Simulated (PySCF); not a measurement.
Series: para-carborane with X on both carbons. All species are isolated molecules in the gas phase. Each species was relaxed from one start; no search for lower structures was made at this level.

Computed with PBE0-D3(BJ)/def2-SVP (PySCF). Excitations are Tamm–Dancoff values on a coarser integration grid. The basis has no diffuse functions, so Rydberg states are missing or too high.

```tsv
species	HOMO (eV)	S1 oscillator strength	S1 excitation (TDA) (eV)	HOMO–LUMO gap (eV)	dipole moment (D)
X = H (1,12-H2-para-carborane)	…	…	7.75	9.05	0.00
X = (SH) (1,12-(SH)2-para-carborane)	-7.43	0.000	5.41	6.80	–
X = (NH2) (1,12-(NH2)2-para-carborane)	-7.50	0.000	6.31	7.57	–
X = (CN)	-9.91	0.000	…	…	0.00
```

Problem. Fill in the missing entries.

Solution. 
- X = H (1,12-H2-para-carborane), HOMO (eV): -9.15
- X = H (1,12-H2-para-carborane), S1 oscillator strength: 0.000
- X = (CN), S1 excitation (TDA) (eV): 6.64
- X = (CN), HOMO–LUMO gap (eV): 8.09
